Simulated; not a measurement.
These are the eigenvalues of the occupied orbitals of an atom or ion with whole-number occupations (eV). Method: Dirac Kohn-Sham, exchange-only PBE, spin-unpolarised, spherical densities, finite nucleus; Fermi nuclear charge, rms radius of each element as measured or else 0.836 A^(1/3) + 0.57 fm; computed with a radial shooting solver on a logarithmic mesh with Libxc functionals.

orbital  eigenvalue
1s1/2     -139318.0
2s1/2     -27362.54
2p1/2     -26516.07
2p3/2     -20966.63
3s1/2     -7598.053
3p1/2     -7203.151
3p3/2     -5897.956
3d3/2     -5275.202
3d5/2     -5022.240
4s1/2     -2526.462
4p1/2     -2342.594
4p3/2     -1985.908
4d3/2     -1694.903
4d5/2     -1630.700
4f5/2     -1248.428
4f7/2     -1230.423
5s1/2     -1078.020
5p1/2     -999.1922
5p3/2     -893.7514
5d3/2     -772.4600

Which element is it, and in what charge state? The configuration may be excited. Open shells, if any, fill j = l - 1/2 first.

Answer. Z = 99, einsteinium, charge +27: Es27+ in [Xe] 4f14 5d4. The list shows which subshells hold electrons but not how many an open one holds; the 1s level, -5119.8 hartree, gives Z - s = 101.2 by -(Z - s)^2/2, which with screening and relativity narrows Z to a few neighbours, and the depths of the outer levels then fix element, charge and occupations together.

Timing: the calculation behind this took 0.15 s on one thread (processor not recorded).
